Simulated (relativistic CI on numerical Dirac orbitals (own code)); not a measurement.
Radial Dirac CI calculation of Ag³⁺.

Command:

```sh
python run_levels.py task.json out
```

Input:

```
atom Ag  Z=47  charge=3  electrons=44
nucleus A=107  rms_radius_fm=4.5454
hamiltonian dirac-coulomb  breit=off  qed=on  c_scale=1
orbitals kli  potential=per-configuration
slater_scale 1
correlation none
mixing on
grid step=0.0125 r_max=50.3
scf mixing=0.4 start=green max_iterations=150 tolerance=2e-08 node_fill=0.05
configurations
  [Kr] 4d8
  [Kr] 4d7 5s
  [Kr] 4d7 4f
end
```

Output:

```
SCF 1: [Kr] 4d8
 iter      energy (Ha)   residual   last orbital (Ha)
    1     -5291.345724   2.45e+00     -3.90889
    2     -5310.119892   8.09e-01     -2.36170
    3     -5312.313477   1.24e-01     -1.83544
    4     -5312.369702   9.06e-02     -1.95501
    5     -5312.389652   2.31e-02     -1.90272
    6     -5312.390109   1.14e-03     -1.87139
    7     -5312.390213   1.35e-04     -1.87257
    8     -5312.390237   2.16e-05     -1.87274
    9     -5312.390236   6.20e-06     -1.87272
   10     -5312.390236   5.85e-07     -1.87271
   11     -5312.390236   1.83e-09     -1.87271
SCF 2: [Kr] 4d7 5s
 iter      energy (Ha)   residual   last orbital (Ha)
    1     -5292.505213   2.39e+00     -2.03717
    2     -5309.666536   8.12e-01     -1.56099
    3     -5311.820838   1.24e-01     -1.36745
    4     -5311.876779   8.43e-02     -1.37686
    5     -5311.891368   2.45e-02     -1.35769
    6     -5311.891397   5.64e-04     -1.34416
    7     -5311.891548   7.83e-04     -1.34433
    8     -5311.891497   9.57e-05     -1.34406
    9     -5311.891490   1.53e-06     -1.34401
   10     -5311.891490   1.26e-06     -1.34400
   11     -5311.891490   1.25e-08     -1.34401
SCF 3: [Kr] 4d7 4f
 iter      energy (Ha)   residual   last orbital (Ha)
    1     -5290.167083   2.44e+00     -1.30963
    2     -5309.034397   7.87e-01     -0.61550
    3     -5311.001156   1.46e-01     -0.54087
    4     -5311.072953   5.49e-02     -0.53960
    5     -5311.077839   1.52e-02     -0.53277
    6     -5311.078222   2.63e-03     -0.52723
    7     -5311.078266   1.22e-03     -0.52735
    8     -5311.078315   2.77e-04     -0.52751
    9     -5311.078312   2.71e-05     -0.52744
   10     -5311.078313   1.59e-06     -0.52745
   11     -5311.078313   3.45e-08     -0.52745
   12     -5311.078313   9.37e-09     -0.52745
orbital energies (Ha): 3p3/2 -21.9120  3d3/2 -15.0933  3d5/2 -14.8647  4s -5.1749  4p1/2 -3.9559  4p3/2 -3.7682  4d3/2 -1.8968  4d5/2 -1.8727
configuration averages (Ha): Dirac-Coulomb, Breit, QED
  4d8                          -5312.390236    0.000000    2.383326
  4d7 5s                       -5311.891490    0.000000    2.384167
  4d7 4f                       -5311.078313    0.000000    2.383508
levels: no., configuration, term, J, E (cm-1), weight
   1 4d8                    3F   4                0.0  0.99
   2 4d8                    3F   3             4133.8  1.00
   3 4d8                    3F   2             6123.2  0.90
   4 4d8                    3P   2            14694.2  0.49
   5 4d8                    3P   1            19469.8  1.00
   6 4d8                    3P   0            19786.9  0.98
   7 4d8                    3P   2            20277.8  0.50
   8 4d8                    1G   4            24066.8  0.99
   9 4d8                    1S   0            56135.1  0.98
  10 4d7 5s                 5F   5            93196.8  0.98
  11 4d7 5s                 5F   4            95972.6  0.97
  12 4d7 5s                 5F   3            98070.9  0.98
  13 4d7 5s                 5F   2            99482.0  0.98
  14 4d7 5s                 5F   1           100357.3  0.97
lowest total energy -5310.066998 Ha
end: converged
```

Against the reference input this run has: Breit term off. The reference run ends at -5306.496720 Ha with Breit and QED terms.

With so few configurations and no correlation, terms lie too far apart (by 10 to 50 % or more near neutrality), their order can be wrong, and levels of other configurations are missing.
